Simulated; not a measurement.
Candidate structures and what became of them. CH(OH). Multiplicity 1 throughout.

Calculation: PBE/def2-TZVP, restricted as run.

```
      start  first stationary point                                                                                                final structure  point group  ΔE (kcal/mol)
-  --------  ----------------------  -------------------------------------------------------------------------------------------------------------  -----------  -------------
A  bent 120                 minimum                                                                                         same bonds, bent, 102°           Cs            0.0
B   bent 90                 minimum                                                                                         same bonds, bent, 102°           Cs            0.0
C  bent 150                 minimum                                                                                         same bonds, bent, 102°           Cs            0.0
D    linear                 minimum  same bonds, bent, 107°; against B: sorted bond angles differing by up to 8°; H–C–O–H torsions 0° against 180°           Cs            4.5
```

ΔE is the electronic energy of the final structure above the lowest one found. Bonds are judged by distance (1.2 times the sum of covalent radii, 1.32 for bridging hydrogen, 1.5 where pieces are held stiffly; atoms across a flat four-ring of two O, N, S or halogen bridges, and doubly bridged s-block atoms, are not joined). A few starts can't show that the lowest structure is among them.
